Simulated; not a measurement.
Values are calculated unless marked as measured or tabulated.
Species: Rh9+. Configuration: [Ar] 3d10 4s1.5 4p6 4d0.5 (fractional occupations, a model configuration). Code: a radial shooting solver on a logarithmic mesh with Libxc functionals. Model: scalar-relativistic Kohn-Sham, TASK exchange with Perdew-Wang LDA correlation, spin-unpolarised, spherical densities, finite nucleus; meta-GGA in the generalised Kohn-Sham scheme; Fermi nuclear charge, rms radius 4.4945 fm.

Radial electron density D(r) = 4 pi r^2 rho(r):

r (bohr)  D(r) (e/bohr)
0.003852          10.50
0.005056          15.74
0.006637          22.83
0.008781          31.96
0.01153           41.83
0.01525           51.09
0.02002           56.61
0.02628           56.69
0.03477           52.20
0.04563           49.12
0.06038           54.29
0.07925           66.10
0.104             71.76
0.1376            61.10
0.1807            47.44
0.2371            49.59
0.3138            56.47
0.4118            43.47
0.5449            21.11
0.7153            13.03
0.9388            11.68
1.242             6.099
1.63              1.396
2.14             0.1192
2.832          0.003040

D(r) has 3 maxima, at r = 0.0229, 0.101, 0.309 bohr, and minima at 0.0456, 0.199 bohr, inside which lie 2.02, 11.05 electrons.

Timing: the run behind this needed 0.13 s (wall time) on one thread (processor not recorded).
